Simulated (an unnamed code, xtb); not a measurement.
## CH2Cl2FSi: where a starting geometry ends

The starting geometry of this gas-phase doublet has its atoms placed at random.

```xyz
7

C     1.2859    0.1158   -1.0605
Cl   -1.4785   -1.2040    0.1382
Cl    0.0181    0.7518    0.4546
F    -0.7380    1.7338   -0.6063
Si    0.0938   -1.3673   -1.4632
H    -0.6068    1.3718   -1.2482
H     1.2153   -0.9118   -1.3368
```

Question: One run relaxed it with r2SCAN-D4/def2-SVP. What is a likely outcome?

Answer: It loosens into CHCl2Si + FH, which stay close as a complex. Distances that change by over a tenth: Cl2–Cl3 (2.48 → 3.47 Å), F4–H6 (0.75 → 0.95 Å). Contacts that open: Cl3–F4 (1.63 → 2.99 Å), Si5–H7 (1.22 → 2.68 Å). Contacts that close: C1–Cl3 (2.08 → 1.75 Å).

The energy falls by 15.27 eV over 32 steps:

```json
{"step": "1", "E − E(last) (eV)": "15.267"}
{"step": "4", "E − E(last) (eV)": "3.532"}
{"step": "8", "E − E(last) (eV)": "1.023"}
{"step": "11", "E − E(last) (eV)": "0.517"}
{"step": "15", "E − E(last) (eV)": "0.130"}
{"step": "18", "E − E(last) (eV)": "0.059"}
{"step": "22", "E − E(last) (eV)": "0.004"}
{"step": "25", "E − E(last) (eV)": "0.001"}
{"step": "29", "E − E(last) (eV)": "0.000"}
{"step": "32", "E − E(last) (eV)": "0.000"}
```

Final geometry (Å):

```xyz
7

C     1.0080   -0.3410   -0.7908
Cl   -1.7992   -1.2336   -0.0342
Cl    0.9880    0.7511    0.5720
F    -1.1320    1.3245   -1.4572
Si   -0.5479   -0.9087   -1.7199
H    -0.7655    1.4713   -0.5978
H     2.0382   -0.5734   -1.0944
```

From the same start GFN2-xTB reaches the same bonding as this run.

From so rough a start the end depends on the optimiser's path, so another program may land elsewhere. The end wasn't checked by frequencies. Open shells are spin-unrestricted. Run with the unnamed code, 120 s on 2 threads of Intel(R) Xeon(R) 6975P-C (Granite Rapids), on a shared host.
